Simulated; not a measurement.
# Reading a saddle point

A first-order saddle point of CH₈AlFO, singlet, PBE0-D4/def2-TZVP, with one imaginary mode of 499i cm⁻¹:

```json
{"atom": "Al1", "x (Å)": "-0.6902", "y (Å)": "-1.1134", "z (Å)": "0.1430"}
{"atom": "C2", "x (Å)": "0.9621", "y (Å)": "-0.0720", "z (Å)": "0.8398"}
{"atom": "H3", "x (Å)": "-0.3102", "y (Å)": "-1.7702", "z (Å)": "-1.2676"}
{"atom": "H4", "x (Å)": "-1.2599", "y (Å)": "-1.9615", "z (Å)": "1.3561"}
{"atom": "H5", "x (Å)": "-1.1126", "y (Å)": "1.0683", "z (Å)": "-0.7912"}
{"atom": "F6", "x (Å)": "-1.8854", "y (Å)": "0.1682", "z (Å)": "-0.2887"}
{"atom": "H7", "x (Å)": "0.3917", "y (Å)": "0.8850", "z (Å)": "-0.3520"}
{"atom": "O8", "x (Å)": "-0.1623", "y (Å)": "1.5598", "z (Å)": "-0.9940"}
{"atom": "H9", "x (Å)": "0.7451", "y (Å)": "0.4254", "z (Å)": "1.7887"}
{"atom": "H10", "x (Å)": "1.4191", "y (Å)": "-1.0414", "z (Å)": "1.0891"}
{"atom": "H11", "x (Å)": "1.8091", "y (Å)": "0.4626", "z (Å)": "0.3865"}
{"atom": "H12", "x (Å)": "0.0934", "y (Å)": "1.3891", "z (Å)": "-1.9096"}
```

Computed with an electronic-structure code (basis: def2-TZVPP and def2-QZVPP); correlated methods freeze the cores. Extrapolation: Hartree–Fock as exp(−7.88 √X), correlation as X^−2.97.

Which contacts change along the imaginary mode, and what lies on either side? (A judgement: the text doesn't fix the answer.)

By the calculation: The step is CH₅Al ([CH3][AlH2]) + H₂O + HF → AlH₂F ([F][AlH2]) + CH₄ + H₂O, with the molecules in contact on both sides. Shortening one way: Al1–F6, C2–H7, H5–O8; lengthening the same way: Al1–C2, H5–F6, H7–O8.
```json
{"pair": "Al1–F6", "one side (Å)": "1.95", "saddle (Å)": "1.80", "other side (Å)": "1.67"}
{"pair": "C2–H7", "one side (Å)": "2.35", "saddle (Å)": "1.63", "other side (Å)": "1.10"}
{"pair": "H5–O8", "one side (Å)": "1.38", "saddle (Å)": "1.09", "other side (Å)": "0.97"}
{"pair": "Al1–C2", "one side (Å)": "1.99", "saddle (Å)": "2.07", "other side (Å)": "2.62"}
{"pair": "H5–F6", "one side (Å)": "1.02", "saddle (Å)": "1.29", "other side (Å)": "1.96"}
{"pair": "H7–O8", "one side (Å)": "0.97", "saddle (Å)": "1.08", "other side (Å)": "2.27"}
```

Which side is lower, and how far does the saddle lie above each? (Judge from chemistry; the value comes from the calculation.)

The calculation gives: The side with Al1–F6, C2–H7, H5–O8 short is lower by 1.224 eV; the saddle lies 1.491 eV above it and 0.267 eV above the other (CCSD(T) at an estimated basis limit (MP2 extrapolated from triple and quadruple zeta, plus CCSD(T) − MP2 in triple zeta); electronic energies).

T1 diagnostic: at most 0.011. The start structure is not quite a true minimum (one mode of 28i cm⁻¹).

Labels in which every atom is bracketed show which atoms are joined, not bond orders.

For scale, one of the runs: CCSD(T)/def2-TZVPP, 247 basis functions (an equivalent command: `dft run in.yaml --threads 4`). The run took 2.2 min on 4 CPU threads (shared host), with 5.2 GiB of host memory at its peak.
